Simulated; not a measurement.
Geometry (Å), basis def2-TZVP:
```xyz
2

Li     0.03205    -0.01973    -0.97592
Cl     0.01675    -0.03305     0.98055
```

Output of a run of the program:

```
Functional definition: B3LYP
integrals: 0.01 GiB planned
392 factors; their error is unknown
mean field: 0.09 GiB planned
mean field evaluation 1: about -12728.8638 eV, gradient 2.3e1 eV
mean field evaluation 2: about -12728.2040 eV, gradient 3.1e1 eV
mean field evaluation 4: about -12730.3055 eV, gradient 7.4e-1 eV
mean field evaluation 8: about -12730.3364 eV, gradient 1.7e-3 eV
mean field -12730.33636363 eV, -467.8312324315 hartree, gradient 6.8e-6 eV, S^2 0.000000; 0 other end points of the search recorded, 0 dependent functions left out
the calculation of the forces begins
reference -12730.33654787 eV, -467.8312392024 hartree; 10, 10 occupied and 41, 41 virtual orbitals, 392 factors
relax step   1: F+E_penalty+E_count = -12730.37597458 eV  Δ(F+E_penalty+E_count) = +0.000e0 eV  max|allowed force component| = 6.167e-1 eV/Å  Δτ_max = 0.0000 Å  (23 SCF iters, accepted)
these checks for a lower state are left out or cut short: starts, cluster_reference, orbital_swaps, neighbouring_geometries, increment
integrals: 0.01 GiB planned
392 factors; their error is unknown
mean field: 0.09 GiB planned
mean field evaluation 16: about -12730.3485 eV, gradient 5.6e-2 eV
mean field -12730.34847224 eV, -467.8316774146 hartree, gradient 1.7e-5 eV, S^2 0.000000; 0 other end points of the search recorded, 0 dependent functions left out
the calculation of the forces begins
reference -12730.34865686 eV, -467.8316841992 hartree; 10, 10 occupied and 41, 41 virtual orbitals, 392 factors
relax step   2: F+E_penalty+E_count = -12730.38805737 eV  Δ(F+E_penalty+E_count) = -1.208e-2 eV  max|allowed force component| = 3.384e-1 eV/Å  Δτ_max = 0.0127 Å  (25 SCF iters, accepted)
these checks for a lower state are left out or cut short: starts, cluster_reference, orbital_swaps, neighbouring_geometries, increment
integrals: 0.01 GiB planned
392 factors; their error is unknown
mean field: 0.10 GiB planned
mean field -12730.35428036 eV, -467.8318908593 hartree, gradient 1.7e-5 eV, S^2 0.000000; 0 other end points of the search recorded, 0 dependent functions left out
the calculation of the forces begins
reference -12730.35446551 eV, -467.8318976632 hartree; 10, 10 occupied and 41, 41 virtual orbitals, 392 factors
relax step   3: F+E_penalty+E_count = -12730.39382659 eV  Δ(F+E_penalty+E_count) = -5.769e-3 eV  max|allowed force component| = 6.002e-3 eV/Å  Δτ_max = 0.0178 Å  (25 SCF iters, accepted)
these checks for a lower state are left out or cut short: starts, cluster_reference, orbital_swaps, neighbouring_geometries, increment
integrals: 0.01 GiB planned
392 factors; their error is unknown
mean field: 0.09 GiB planned
mean field -12730.35428160 eV, -467.8318909048 hartree, gradient 1.0e-5 eV, S^2 0.000000; 0 other end points of the search recorded, 0 dependent functions left out
the calculation of the forces begins
reference -12730.35446673 eV, -467.8318977083 hartree; 10, 10 occupied and 41, 41 virtual orbitals, 392 factors
relax step   4: F+E_penalty+E_count = -12730.39382859 eV  Δ(F+E_penalty+E_count) = -1.999e-6 eV  max|allowed force component| = 2.449e-5 eV/Å  Δτ_max = 0.0003 Å  (19 SCF iters, accepted)
integrals: 0.01 GiB planned
392 factors; their error is unknown
mean field: 0.09 GiB planned
mean field evaluation 32: about -12730.3543 eV, gradient 1.0e-5 eV
mean field -12730.35428160 eV, -467.8318909048 hartree, gradient 1.0e-5 eV, S^2 0.000000; 1 other end points of the search recorded, 0 dependent functions left out
the calculation of the forces begins
reference -12730.35446673 eV, -467.8318977083 hartree; 10, 10 occupied and 41, 41 virtual orbitals, 392 factors
Total energy: -12730.39401372 eV, -467.8333510334 hartree
Atom 0 at     0.032288    -0.019529    -1.006093 Å, force     0.000000     0.000000    -0.000024 eV/Å
Atom 1 at     0.016514    -0.033253     1.010725 Å, force    -0.000000    -0.000000     0.000024 eV/Å
Dipole moment:     0.011290     0.009823    -1.443460 e Å
```

Question: Write an input that produces this run.

Answer: One answer among several that fit: 
Input:
```yaml
crystal:
  periodic: [false, false, false]
  atoms:
    - {symbol: Li, position_ang: [0.03205239, -0.01973412, -0.97592190]}
    - {symbol: Cl, position_ang: [0.01674970, -0.03304766, 0.98055370]}
basis:
  gaussian:
    orbitals: def2-TZVP
hamiltonian:
  xc: b3lyp
  dispersion: d3bj
relax: {f_tol: 0.002, max_steps: 150}
```
